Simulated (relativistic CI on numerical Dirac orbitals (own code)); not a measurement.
# Inner-shell lines of No⁸⁹⁺

Computed by Dirac-Coulomb-Breit CI, KLI orbitals optimised for each configuration, model QED, valence Slater integrals scaled by 0.85 (own radial code, finite nucleus).

Configurations in the expansion (outside the closed core 1s2 2s2): 2p⁶3s²3p, 2p⁵3s²3p3d, 2p⁵3s²3p4s, 2p⁵3s²3p4d, 2p⁵3s3p²4s, 2p⁶3s3p². Levels of other configurations are missing.

The table holds the strongest lines. The upper levels have an inner-shell vacancy. Auger decay, open to those above the ionisation limit, is not computed, and radiative decays to configurations outside the model are missing too. Absolute energies can be off by a few tenths of a per cent, and at this charge the scaling can make term splittings too narrow, so close lines can change order. LS names give the leading component, which can be well under half, for lower levels too. Brackets number the levels in order of energy.

```csv
λ (Å),Upper,Lower,A (s⁻¹),gA (s⁻¹)
0.682362,2p⁵3s²3p3d ²D5/2 [47],2p⁶3s²3p ²P°3/2 [3],3.46e+15,2.07e+16
0.682133,2p⁵3s²3p3d ²P1/2 [24],2p⁶3s²3p ²P°1/2 [1],1.04e+16,2.07e+16
0.681917,2p⁵3s²3p3d ²D3/2 [25],2p⁶3s²3p ²P°1/2 [1],1.02e+16,4.10e+16
0.681476,2p⁵3s²3p3d ²D5/2 [49],2p⁶3s²3p ²P°3/2 [3],5.72e+15,3.43e+16
0.681298,2p⁵3s²3p3d ²P3/2 [50],2p⁶3s²3p ²P°3/2 [3],9.83e+15,3.93e+16
0.681146,2p⁵3s²3p3d ²S1/2 [51],2p⁶3s²3p ²P°3/2 [3],9.40e+15,1.88e+16
0.521871,2p⁵3s²3p4d ²P1/2 [74],2p⁶3s²3p ²P°1/2 [1],3.24e+15,6.48e+15
0.52184,2p⁵3s²3p4d ²D3/2 [75],2p⁶3s²3p ²P°1/2 [1],3.20e+15,1.28e+16
0.521564,2p⁵3s²3p4d ²D5/2 [135],2p⁶3s²3p ²P°3/2 [3],1.35e+15,8.07e+15
0.521468,2p⁵3s²3p4d ²P3/2 [136],2p⁶3s²3p ²P°3/2 [3],2.00e+15,7.99e+15
0.521207,2p⁵3s²3p4d ²D5/2 [142],2p⁶3s²3p ²P°3/2 [3],1.34e+15,8.02e+15
0.509537,2p⁵3s²3p3d ²D3/2 [77],2p⁶3s²3p ²P°1/2 [1],5.84e+15,2.34e+16
0.508932,2p⁵3s²3p3d ²P1/2 [78],2p⁶3s²3p ²P°1/2 [1],7.40e+15,1.48e+16
0.508872,2p⁵3s²3p3d ²P3/2 [148],2p⁶3s²3p ²P°3/2 [3],6.85e+15,2.74e+16
0.508725,2p⁵3s²3p3d ²D5/2 [149],2p⁶3s²3p ²P°3/2 [3],7.20e+15,4.32e+16
0.508702,2p⁵3s²3p3d ⁴P1/2 [150],2p⁶3s²3p ²P°3/2 [3],7.40e+15,1.48e+16
0.508094,2p⁵3s²3p3d ²D3/2 [79],2p⁶3s²3p ²P°1/2 [1],1.53e+15,6.10e+15
0.411186,2p⁵3s²3p4d ²D3/2 [185],2p⁶3s²3p ²P°1/2 [1],1.63e+15,6.51e+15
0.410666,2p⁵3s²3p4d ²P3/2 [215],2p⁶3s²3p ²P°3/2 [3],2.42e+15,9.67e+15
0.410611,2p⁵3s²3p4d ²D5/2 [216],2p⁶3s²3p ²P°3/2 [3],2.60e+15,1.56e+16
```

The run behind this took 0.5 s on one thread (processor not recorded).
